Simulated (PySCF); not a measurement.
C3H6O2Si. Atoms are numbered in the order given.

```xyz
12

C      2.3120    -0.1838     1.4392
C      1.2892    -0.1363     0.7811
Si    -0.2620     0.0045    -0.1919
C     -1.6577     0.6825     0.8317
O     -0.5461    -1.5432    -0.7409
O     -0.0473     1.0734    -1.4514
H      3.2150    -0.2328     2.0200
H     -2.5736     0.7933     0.2284
H     -1.8780     0.0167     1.6805
H     -1.3939     1.6752     1.2288
H     -1.3551    -1.6676    -1.2517
H      0.7402     0.9360    -1.9919
```

The structure is a stationary point at B3LYP-D3(BJ)/def2-SVP. This is a generated structure with no PubChem entry under its InChIKey; it may be hypothetical. One conformer was computed; it need not be the lowest.

Computed with PBE/def2-TZVP (PySCF).

ESP charges are fitted to the potential on shells at 1.4 to 2.0 van der Waals radii. Atomic charges (e):

```csv
atom,IAO,Mulliken,meta-Löwdin,ESP fit
C1,-0.18,-0.16,-0.15,-0.35
C2,-0.35,-0.14,-0.31,-0.16
Si3,1.42,0.51,1.26,0.94
C4,-0.77,-0.48,-0.63,-0.73
O5,-0.77,-0.47,-0.73,-0.69
O6,-0.78,-0.47,-0.73,-0.69
H7,0.20,0.17,0.17,0.30
H8,0.16,0.13,0.14,0.19
H9,0.17,0.14,0.14,0.18
H10,0.17,0.14,0.15,0.19
H11,0.36,0.31,0.35,0.41
H12,0.37,0.32,0.35,0.41
```

Q: Give the Mayer and Wiberg (Löwdin basis) orders of the bonds. (The exact figures need the calculation; the answer reports its results.)

A: 
| bond | Mayer | Wiberg |
|---|---|---|
| C1–C2 | 2.70 | 3.00 |
| C2–Si3 | 0.96 | 1.07 |
| Si3–C4 | 0.99 | 1.17 |
| Si3–O5 | 1.29 | 1.64 |
| Si3–O6 | 1.26 | 1.64 |
| C1–H7 | 0.99 | 0.92 |
| C4–H8 | 0.94 | 0.89 |
| C4–H9 | 0.94 | 0.89 |
| C4–H10 | 0.94 | 0.89 |
| O5–H11 | 0.88 | 1.02 |
| O6–H12 | 0.88 | 1.02 |
